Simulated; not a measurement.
`C=CB(N)CF` + H₂ → `NBCF` + `C=C`  (hydrogenolysis of a B–C bond)

Isolated molecules relaxed with PBE0-D4/def2-TZVP; ΔE leaves out vibrations. CCSD(T)/CBS adds triple-zeta CCSD(T) − MP2 to the extrapolated MP2 energy (def2 sets, frozen cores). This one scheme is used for every species. Functionals use def2-TZVPP. Each species was taken in one conformer, which may not be the lowest.

**Question.** Is it downhill or uphill in electronic energy at CCSD(T)/CBS, and by how much? (Best estimate.)

**Answer.** Computed: Downhill: ΔE = -22.5 kJ/mol.

**Question.** What do these levels give: PBE-D4, PBE0-D4, B2PLYP, HF/def2-TZVPP, MP2/def2-TZVPP, SCS-MP2/def2-QZVPP? (Estimate.)

**Answer.** The calculation gave: PBE-D4 -18.2, PBE0-D4 -21.5, B2PLYP -28.9, HF/def2-TZVPP -45.9, MP2/def2-TZVPP -17.8, SCS-MP2/def2-QZVPP -23.9 kJ/mol.

Largest T1 diagnostic among the species: 0.012.

The D4 term adds +11.2 kJ/mol with B3LYP and +6.4 kJ/mol with PBE0; it sums over pairs of atoms, weighted by their polarisabilities, and B3LYP, whose exchange is more repulsive, gets the larger term. In def2-TZVPP, CCSD(T) changes the Hartree–Fock value by +22.5 kJ/mol (the triples alone add +4.9 kJ/mol) and MP2 changes it by +28.0 kJ/mol.

B3LYP here is the variant with VWN-RPA as its local correlation; programs differ in this.

Wall-clock times of runs on species here (2 to 13 atoms): PBE-D4/def2-TZVPP single point (4 runs), 0.1 to 3 s each; CCSD(T)/def2-TZVPP single point (4 runs), 0.1 s to 5.8 min each. They ran on 2 to 4 threads of AMD EPYC 7R13 or Arm Neoverse V1 (where recorded). Some hosts were shared, and the program was a development build.
